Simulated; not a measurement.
`CC[N]([GeH3])[SiH](C)C` and `B[N]([GeH3])CC` differ in one atom or group.

PBE0-D4/def2-TZVP geometries, multiplicity 1. Each molecule was computed in one conformer, which needn't be the lowest.

Scalar relativity is left out up to krypton.

```json
{"property": "HOMO energy (PBE0/def2-TZVPP) / eV", "`CC[N]([GeH3])[SiH](C)C`": "-6.50"}
{"property": "size of the dipole moment (ωB97M-V/def2-TZVPP) / D", "`CC[N]([GeH3])[SiH](C)C`": "0.36"}
{"property": "HOMO energy (B3LYP/def2-TZVPP) / eV", "`CC[N]([GeH3])[SiH](C)C`": "-6.29"}
{"property": "size of the dipole moment (B3LYP/def2-TZVPP) / D", "`CC[N]([GeH3])[SiH](C)C`": "0.34"}
{"property": "HOMO–LUMO gap (B3LYP/def2-TZVPP) / eV", "`CC[N]([GeH3])[SiH](C)C`": "6.73"}
{"property": "LUMO energy (B3LYP/def2-TZVPP) / eV", "`CC[N]([GeH3])[SiH](C)C`": "0.44"}
```

(1) What does the change do to each property? (An estimate is asked.)

Results:

(1) Computed: 
| property | `B[N]([GeH3])CC` | shift |
| --- | --- | --- |
| HOMO energy (PBE0/def2-TZVPP) / eV | -7.75 | -1.25 |
| size of the dipole moment (ωB97M-V/def2-TZVPP) / D | 1.78 | 1.42 |
| HOMO energy (B3LYP/def2-TZVPP) / eV | -7.53 | -1.24 |
| size of the dipole moment (B3LYP/def2-TZVPP) / D | 1.77 | 1.43 |
| HOMO–LUMO gap (B3LYP/def2-TZVPP) / eV | 7.32 | 0.59 |
| LUMO energy (B3LYP/def2-TZVPP) / eV | -0.21 | -0.65 |

With PBE0 the HOMO falls by 1.25 eV and the LUMO falls by 0.68 eV, so the gap widens by about 0.57 eV. PBE moves the HOMO by -1.33 eV and ωB97M-V by -1.26 eV. Dipoles are sizes alone; their direction can turn.

Positive LUMOs are unbound, so they and the gaps depend on the basis.

B3LYP here is the variant with VWN-RPA as its local correlation; programs differ in this.

Wall times of runs on species here (15 to 22 atoms): wB97M-V/def2-TZVPP single point (2 runs), 11 to 14 s each on one NVIDIA H100 GPU, with 2 to 5 threads; B97M-V/def2-TZVPP single point (2 runs), 6.5 to 22 s each on one NVIDIA H100 GPU, with 2 to 5 threads; PBE0-D4/def2-TZVP relaxation (2 runs), 23 to 62 s each on one NVIDIA H100 GPU, with 2 to 5 threads; PBE0-D4/def2-TZVP vibrational analysis, 2.6 min on one NVIDIA H100 GPU, with 2 threads. The processor was AMD EPYC 7R13. The hosts and some GPUs were shared with other jobs. The program was a development build.
